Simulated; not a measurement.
Reactions of CH4BrFSn (`F[CH2][SnH2][Br]`).

Computed with an electronic-structure code on PBE0-D4/def2-TZVP structures; ΔE is electronic, products minus reactants. CBS: MP2 limit from def2 TZ/QZ plus the TZ coupled-cluster correction, frozen cores. This one scheme is used for every species. Functionals use def2-TZVPP. Triplets are unrestricted, without spin–orbit coupling. Elements past krypton have def2 core potentials. For Br, Sn outer-core shells are correlated without core-valence functions, which leaves a few kJ/mol of doubt a bond. Scalar relativity is left out up to krypton. Each species was taken in one conformer, which may not be the lowest.

| reaction | CCSD(T)/CBS(def2) (kJ/mol) |
| --- | --- |
| `F[CH2][SnH2][Br]` + H₂ → `[Br][SnH3]` + `CF` | -50 |
| `F[CH2][SnH2][Br]` + HBr → `[Br][SnH2][Br]` + `CF` | ? |
| `F[CH2][SnH2][Br]` + HCl → `F[CH2][SnH2][Cl]` + HBr | 17 |
| `F[CH2][SnH2][Br]` + H₂ → `F[CH2][SnH3]` + HBr | 94 |
| `F[CH2][SnH2][Br]` → `[CH2]` (triplet) + `[F][SnH2][Br]` | ? |
| `F[CH2][SnH2][Br]` + H–F → `FCF` + `[Br][SnH3]` | 24 |
| `F[CH2][SnH2][Br]` + `BO` → `BOCF` + `[Br][SnH3]` | 23 |
| `F[CH2][SnH2][Br]` + H–F → `[F][SnH2][Br]` + `CF` | -86 |

(1) Fill in the missing values. (Estimate.)

Largest T1 diagnostic: 0.014, for `BO`.

Answers

(1) The program gave: `F[CH2][SnH2][Br]` + HBr → `[Br][SnH2][Br]` + `CF`: -140.1 kJ/mol; `F[CH2][SnH2][Br]` → `[CH2]` (triplet) + `[F][SnH2][Br]`: +291.5 kJ/mol.

Wall-clock times of runs on species here (2 to 8 atoms): PBE0-D4/def2-TZVPP single point (15 runs), 0.05 to 3.1 s each; PBE0-D4/def2-TZVP vibrational analysis (14 runs), 0.15 s to 2.2 min each. They ran on 2 to 4 threads of various AMD EPYC, Arm Neoverse and Intel Xeon processors (where recorded). Some hosts were shared, so the times are rough. The program was a development build.
